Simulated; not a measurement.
Input file:

```yaml
crystal:
  periodic: [false, false, false]
  atoms:
    - { symbol: Si, position_ang: [0.0, 0.0, 0.0] }
    - { symbol: Cl, position_ang: [0.0, 0.0, 2.48] }
    - { symbol: F, position_ang: [1.4994, 0.0, -0.5295] }
    - { symbol: F, position_ang: [-0.7489, 1.2974, -0.5295] }
    - { symbol: F, position_ang: [-0.7489, -1.2974, -0.5295] }
    - { symbol: "N", position_ang: [-2.0118, 0.0, 0.6685] }
    - { symbol: H, position_ang: [-2.7319, -0.6071, 0.1822] }
    - { symbol: Si, position_ang: [-2.5026, 1.0424, 2.0773] }
    - { symbol: H, position_ang: [-3.1705, 0.2206, 3.0824] }
    - { symbol: H, position_ang: [-1.3164, 1.6591, 2.6639] }
    - { symbol: H, position_ang: [-3.4153, 2.0851, 1.6175] }
    - { symbol: H, position_ang: [-1.4105, 0.0, 1.8139] }
basis:
  gaussian: { orbitals: def2-SVP }
hamiltonian:
  xc: b3lyp
  dispersion: d4
relax:
  f_tol: 0.15
  max_steps: 25
  restrain:
    - { distance: [0, 5], at: 1.82, k: 30.0 }
    - { distance: [11, 1], at: 1.37, k: 30.0 }
    - { distance: [0, 1], at: 3.33, k: 30.0 }
    - { distance: [11, 5], at: 2.26, k: 30.0 }
```

Command:

```bash
$ dft run input.yaml --threads 4 --pin off --max-ram 5120MiB --backend cpu --events-out ev --progress --plain --runs-dir out
```

Hardware: 4 threads of Arm Neoverse V2 (shared host).

Question: Roughly how long does this run take, and how much memory?

Answer: 58 s, with a peak of 0.37 GiB, for 20 ionic steps.
